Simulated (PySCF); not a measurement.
A side-by-side comparison of computed properties.

First species: GeHMe2(NCO), C₃H₇GeNO.
Cartesian coordinates in Å at the PBE0-D3(BJ)/def2-SVP level; atoms count from 1:
```
atom  x, y, z in Å
Ge1    0.0429    0.0679    0.6332
H2     0.0515    0.0392    2.1723
C3     1.8321   -0.1060   -0.1021
H4     2.4587    0.7386    0.2211
H5     1.7904   -0.1143   -1.2009
H6     2.2984   -1.0406    0.2402
C7    -0.9127    1.6117   -0.0553
H8    -1.9530    1.6046    0.2996
H9    -0.9148    1.5961   -1.1548
H10   -0.4309    2.5408    0.2838
N11   -0.9028   -1.4173    0.1265
C12   -1.4092   -2.3331   -0.4503
O13   -1.9200   -3.2397   -0.9912
```

Second species: 1,2,3-tricyanobenzene, C9H3N3.
Cartesian coordinates in Å at the PBE0-D3(BJ)/def2-SVP level; atoms count from 1:
```
atom  x, y, z in Å
N1    -0.028    3.748   -0.154
C2    -0.151    2.599   -0.084
C3    -0.337    1.182    0.006
C4    -1.615    0.670    0.257
C5    -1.814   -0.704    0.345
C6    -0.744   -1.579    0.186
C7     0.541   -1.084   -0.064
C8     1.630   -2.000   -0.221
N9     2.492   -2.764   -0.339
C10    0.757    0.307   -0.158
C11    2.065    0.821   -0.415
N12    3.125    1.237   -0.626
H13   -2.448    1.363    0.381
H14   -2.813   -1.097    0.541
H15   -0.892   -2.658    0.254
```

Levels: CAM-B3LYP/def2-SVPD for dipole moment, HOMO energy, LUMO energy, HOMO–LUMO gap, static isotropic polarisability and electronic spatial extent ⟨r²⟩ about the centre of nuclear charge; TDDFT CAM-B3LYP/def2-SVPD for lowest singlet excitation; TDA CAM-B3LYP/def2-SVPD for lowest triplet excitation (Tamm–Dancoff); PBE0-D3(BJ)/def2-SVP for rotational constant A and rotational constant C. Geometries: PBE0-D3(BJ)/def2-SVP. All species are isolated and taken at one optimised geometry, non-relativistic unless stated. Electronic properties by PySCF.

Task: Which has the higher HOMO–LUMO gap?

Result: The first: 10.31 eV against 7.93 eV, a difference of 2.38 eV.

Task: Which has the higher rotational constant C?

Result: The first: 1.127 GHz against 0.547 GHz, a difference of 0.580 GHz.

Task: Which of the two has the higher ⟨r²⟩, and by how much?

Result: The second: 1878 bohr² against 1039 bohr², a difference of 839 bohr².

Task: Which of the two has the higher dipole moment, and by how much?

Result: The second: 7.88 D against 3.96 D, a difference of 3.92 D.

Task: Which of the two has the higher S1 energy, and by how much?

Result: The first: 7.34 eV against 4.76 eV, a difference of 2.58 eV.

Task: Which of the two has the higher LUMO energy, and by how much?

Result: The first: 0.87 eV against -2.14 eV, a difference of 3.01 eV.

Task: Which of the two has the higher static isotropic polarisability, and by how much?

Result: The second: 117.1 au against 75.5 au, a difference of 41.6 au.

Task: Which has the higher HOMO energy?

Result: The first: -9.44 eV against -10.07 eV, a difference of 0.63 eV.

On the first: In wavenumbers S1 is 59200 cm⁻¹ (1 eV = 8065.54 cm⁻¹). In atomic units the dipole is 1.56 e·bohr (1 au = 2.5417 D). Relativistic effects, spin–orbit coupling among them, are left out although an element past zinc is present.

On the second: The 10 singlets span 4.76 to 7.20 eV, and their oscillator strengths add up to 1.27. Point group C2v permits a dipole; with 7.88 D the species has a pure rotational spectrum.

Wall-clock times with 13 to 15 atoms in the input: PBE0-D3(BJ)/def2-SVP geometry optimisation (2 runs), 44 s to 1.8 min each; TDDFT CAM-B3LYP/def2-SVPD (2 runs), 29 s to 2.6 min each. They ran on 1 to 2 threads of AMD EPYC 9R45 or Arm Neoverse V1. Each time covers all that its run computed. The hosts were shared, so the times are rough.
